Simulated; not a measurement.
Q: The mean radii <r> (bohr) of the occupied orbitals of an atom or ion are listed with their occupations. Calculated with a radial shooting solver on a logarithmic mesh with Libxc functionals: Dirac Kohn-Sham, LB94 model potential, spin-unpolarised, spherical densities, finite nucleus; Fermi nuclear charge, rms radius of each element as measured or else 0.836 A^(1/3) + 0.57 fm.

| orbital | occ. | <r> |
|---|---|---|
| 1s1/2 | 2 | 0.01321 |
| 2s1/2 | 2 | 0.05460 |
| 2p1/2 | 2 | 0.04401 |
| 2p3/2 | 4 | 0.05453 |
| 3s1/2 | 2 | 0.1422 |
| 3p1/2 | 2 | 0.1332 |
| 3p3/2 | 4 | 0.1520 |
| 3d3/2 | 4 | 0.1309 |
| 3d5/2 | 6 | 0.1364 |
| 4s1/2 | 2 | 0.3078 |
| 4p1/2 | 2 | 0.3052 |
| 4p3/2 | 4 | 0.3415 |
| 4d3/2 | 4 | 0.3361 |
| 4d5/2 | 6 | 0.3467 |
| 4f5/2 | 6 | 0.3301 |
| 4f7/2 | 8 | 0.3351 |
| 5s1/2 | 2 | 0.6056 |
| 5p1/2 | 2 | 0.6194 |
| 5p3/2 | 4 | 0.6778 |

Name the element and its charge. Open shells, if any, fill j = l - 1/2 first.

A: Z = 94, plutonium, charge +26: Pu26+ in [Xe] 4f14. The 1s radius gives Z: for a bare nucleus <r> = (2 gamma + 1)/(2Z) with gamma = sqrt(1 - (Z/c)^2), 0.01306 bohr for Z = 94, and screening makes it slightly larger (0.01321 here). The occupations add up to 68, and the charge is Z minus that.

Cost: the run behind this took 0.15 s (wall time) on one thread (processor not recorded).
